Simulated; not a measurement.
`[GeH3][CH]1C[SiH2]1`. Charge 0, multiplicity 1.

```xyz
12

Ge   -1.366    0.936   -0.661
C    -0.169   -0.538   -0.288
C     0.329   -0.741    1.164
Si    1.644   -0.276   -0.042
H    -1.447    1.200   -2.175
H    -2.784    0.654   -0.124
H    -0.824    2.196    0.043
H    -0.448   -1.455   -0.802
H     0.003   -0.010    1.899
H     0.292   -1.757    1.546
H     2.179    1.102   -0.046
H     2.590   -1.309   -0.513
```

(1) List the harmonic frequencies (cm⁻¹, unscaled) at PBE0-D4/def2-TZVP. (An estimate is asked.)

(2) Is this a minimum?

(3) Give the ideal-gas thermochemistry at 298.15 K and 1 bar (rigid rotor, harmonic oscillator; point group C1, symmetry number 1).

(4) And at 400, 500, 600, 800 and 1000 K?

Answers

(1) The calculation gave: 114, 133, 199, 439, 474, 521, 575, 631, 665, 683, 739, 804, 837, 877, 884, 904, 940, 985, 1001, 1072, 1218, 1430, 2128, 2138, 2150, 2257, 2278, 3126, 3150, 3205.

(2) Yes, all 30 modes are real.

(3) Zero-point energy 218.6 kJ/mol; H(298) − E = 238.6 kJ/mol; entropy 339.3 J/(mol·K), of which translation 169.8, rotation 112.9, vibration 56.6; G(298) − E = 137.4 kJ/mol.

(4) 
```
T (K)  H − E (kJ/mol)  S (J/mol/K)  G − E (kJ/mol)
  400           251.5        376.4           101.0
  500           266.7        410.1            61.6
  600           283.8        441.3            19.0
  800           322.3        496.5           -74.9
 1000           365.2        544.2          -179.1
```

Wall-clock times of runs on this molecule (12 atoms): PBE0-D4/def2-TZVP relaxation, 17 s; PBE0-D4/def2-TZVP vibrational analysis, 94 s. They ran on 4 threads of Intel Xeon 6975P-C. The hosts were shared with other jobs. The program was a development build.
